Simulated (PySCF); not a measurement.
One of the candidates below gave these computed data.

All candidates are C9H10.

| technique | computed result |
| --- | --- |
| Dipole | 0.56 D [wB97X-D/def2-SVPD] |
| Rotational structure | rotational constants A, B, C: 3.527, 1.124, 0.857 GHz [PBE0-D3(BJ)/def2-SVP] |
| UV, strongest line | among the 6 lowest singlet transitions: S3 at 6.26 eV (198 nm, f = 0.487) [TDDFT wB97X-D/def2-SVPD] |
| Polarisability | 110.8 au [wB97X-D/def2-SVPD] |
| UV, first state | lowest singlet excitation: 4.99 eV (248 nm, f = 0.040) [TDDFT wB97X-D/def2-SVPD] |

Electronic properties: PySCF, gas phase, density fitting. Levels stand in brackets. Isolated species at its PBE0-D3(BJ)/def2-SVP geometry (one conformer only).

Problem. Which candidate is it?
A. `C#CC#C[C@@H](C=C)CC`
B. `C#C[C@@]1(C)[C@@H]2[C@@H]3C[C@H]1[C@@H]32`
C. `C=Cc1cccc(C)c1`

Solution. C. It is `C=Cc1cccc(C)c1`. Numbering: `[CH2:1]=[CH:2][c:3]1[cH:4][cH:5][cH:6][c:7]([CH3:8])[cH:9]1`. Its formula, C9H10, gives 5 degrees of unsaturation: 1 ring and 4 π bonds in the structure found (Kekulé form). By its constants the optimised geometry is an asymmetric top.

The others, at the same levels:
- `C#CC#C[C@@H](C=C)CC` fails: its computed lowest singlet excitation is 4.68 eV (265 nm, f = 0.000) (against 4.99 eV), strongest line among the 6 lowest singlet transitions is S4 at 6.94 eV (179 nm, f = 0.883) (against S3 at 6.26 eV) and static isotropic polarisability is 116.5 au (against 110.8 au).
- `C#C[C@@]1(C)[C@@H]2[C@@H]3C[C@H]1[C@@H]32` fails: its computed lowest singlet excitation is 6.53 eV (190 nm, f = 0.000) (against 4.99 eV), strongest line among the 6 lowest singlet transitions is S6 at 7.80 eV (159 nm, f = 0.062) (against S3 at 6.26 eV) and static isotropic polarisability is 94.3 au (against 110.8 au).

Each candidate is one conformer, not necessarily the lowest. The conformers computed, where there is a choice (atom-mapped SMILES and torsion angles):
- `[CH2:1]=[CH:2][c:3]1[cH:4][cH:5][cH:6][c:7]([CH3:8])[cH:9]1`: C1–C2–C3–C4 0°
- `[CH:1]#[C:2][C:3]#[C:4][C@@H:5]([CH:6]=[CH2:7])[CH2:8][CH3:9]`: C4–C5–C6–C7 -119°, C4–C5–C8–C9 173°

Wall-clock times with 19 atoms in the input: PBE0-D3(BJ)/def2-SVP geometry optimisation, 88 s; TDDFT wB97X-D/def2-SVPD (3 runs), 85 s to 1.7 min each. They ran on one thread of Arm Neoverse V1 (where recorded). This isn't a like-for-like benchmark. Some hosts were shared with other jobs.
